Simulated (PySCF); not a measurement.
Predicted microwave data (PBE0-D3(BJ)/def2-SVP geometry optimisation, gas phase (PySCF)) for one isomer of [C6H12OP]+:

| Item | Value |
| --- | --- |
| Rotational constants | A = 3819, B = 796.3, C = 768.6 MHz |
| Dipole components (about the centre of mass) | \|μa\| = 1.62 D, \|μb\| = 3.41 D, \|μc\| = 0.87 D |
| Inertial defect | -109.45 u·Å² |
| κ | -0.98 |

Question: Which structure is it? (One computed conformer of each.)
A. `[CH3:1][PH+:2]1[CH2:3][CH2:4][C:5](=[O:6])[CH2:7][CH2:8]1` (charge +1) with C1–P2–C3–C4 173°, P2–C3–C4–C5 -53°, C3–C4–C5–O6 -126°, C4–C5–C7–C8 -57°
B. `[CH3:1]/[CH:2]=[CH:3]\[PH2+:4][CH2:5][C:6]([CH3:7])=[O:8]` (charge +1) with C2–C3–P4–C5 109°, C3–P4–C5–C6 65°, P4–C5–C6–C7 180°

Answer: B. It is C/C=C\[PH2+]CC(C)=O, a near-prolate asymmetric top, point group C1. The candidates at the same level (rigid rotor, commonest isotopes):

```tsv
SMILES	A (MHz)	B (MHz)	C (MHz)	μa (D)	μb (D)	μc (D)	Δ (u·Å²)	point group	rotor
C[PH+]1CCC(=O)CC1	3419	1165	959.8	7.25	0.00	1.21	-55.05	Cs	asymmetric top
C/C=C\[PH2+]CC(C)=O	3819	796.3	768.6	1.62	3.41	0.87	-109.45	C1	near-prolate asymmetric top
```

`C[PH+]1CCC(=O)CC1` has B 46 % too high. No structure here is proved a minimum.

Time and hardware: of two timed runs behind this (PBE0-D3(BJ)/def2-SVP geometry optimisation; inputs of 20 atoms), the shorter took 1.7 min of wall time and the longer 5.2 min, on one thread of Arm Neoverse V1 or Intel Xeon Platinum 8259CL. The hosts were shared with other jobs, which can slow a run.
